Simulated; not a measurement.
The numbers below are computed, except where a source is named.
Effect of the nuclear size on the einsteinium ion Es+, [Rn] 5f11 7s1. Level of theory: Dirac Kohn-Sham, exchange-only LDA, spin-unpolarised, spherical densities, finite nucleus; open shells fill j = l - 1/2 first; Fermi nuclear charge, rms radius 5.85 fm (a radial shooting solver on a logarithmic mesh with Libxc functionals). The rms radius is varied about that value; shifts are against it.

| rms radius (fm) | total energy shift (eV) | density at nucleus (e/bohr^3) | 1s1/2 shift (meV) | 2s1/2 shift (meV) | 5p1/2 shift (meV) | 6s1/2 shift (meV) | 6p1/2 shift (meV) | 7s1/2 shift (meV) | 7p1/2 (empty) shift (meV) |
|---|---|---|---|---|---|---|---|---|---|
| 4.7038 | -261 | 1.292e+07 | -98600 | -18000 | -28.3 | -62.5 | -2.66 | -5.17 | 0.764 |
| 5.4585 | -91.3 | 1.169e+07 | -34500 | -6290 | -9.94 | -21.9 | -0.935 | -1.81 | 0.267 |
| 5.8505 | 0 | 1.115e+07 | 0.000 | 0.000 | 0.000 | 0.000 | 0.000 | 0.000 | 0.000 |
| 6.3595 | 122 | 1.054e+07 | 46000 | 8370 | 13.3 | 29.1 | 1.26 | 2.41 | -0.354 |
| 6.8158 | 233 | 1.006e+07 | 88300 | 16100 | 25.6 | 55.8 | 2.42 | 4.61 | -0.679 |

Slopes of the eigenvalues against <r^2> in GHz/fm^2, as finite differences over the two radii next to the reference (eigenvalue slopes, not the field-shift constants of lines): 1s1/2 1830000, 2s1/2 333000, 5p1/2 528, 6s1/2 1160, 6p1/2 49.7, 7s1/2 95.7, 7p1/2 (empty) -14.1.

Timing: 5 timed runs behind this took 0.2 to 0.22 s of wall time each (median 0.21 s), on one thread (processor not recorded).
